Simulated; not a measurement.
Relaxation of CH$_{6}$AlFSi$_{2}$ (11 atoms, charge 0, multiplicity 1), to a largest force component of 0.02 eV/Å in at most 40 steps.

Theory: RKS PBE/STO-3G.

```xyz
11
Properties=species:S:1:pos:R:3
F 1.973 -2.781 1.003
Al 1.414 -1.149 0.315
Si 0.229 0.680 1.238
C -0.783 0.787 -0.246
Si -0.143 -0.563 -1.362
H -0.477 0.348 2.474
H 1.133 1.878 1.375
H -1.865 0.553 0.029
H -0.782 1.789 -0.684
H 0.497 0.020 -2.514
H -1.130 -1.618 -1.608
```

Question: Where does it end, and by what steps?

Answer: It converged. Limits of this set-up: minimal basis. After 5 steps the energy has fallen by 1.417 eV; F1 moved furthest, 0.45 Å.

```tsv
step	energy less start (eV)	largest force component (eV/Å)	accepted
0	0.0000	4.079	yes
1	-1.1412	2.618	yes
2	-1.3209	1.488	yes
3	-1.4110	0.109	yes
4	-1.4167	0.045	yes
5	-1.4175	0.014	yes
```

```xyz
11
Properties=species:S:1:pos:R:3
F 2.252 -2.481 0.822
Al 1.199 -1.285 0.419
Si 0.288 0.600 1.371
C -0.769 0.752 -0.234
Si -0.146 -0.692 -1.351
H -0.568 0.548 2.557
H 1.111 1.798 1.546
H -1.844 0.645 -0.012
H -0.645 1.735 -0.720
H 0.453 -0.157 -2.574
H -1.265 -1.520 -1.803
```

Whether the end is a true minimum wasn't checked by a vibrational analysis.

The run took 12 s on 1 thread of Arm Neoverse V2, on a shared host, peak memory 0.14 GiB.
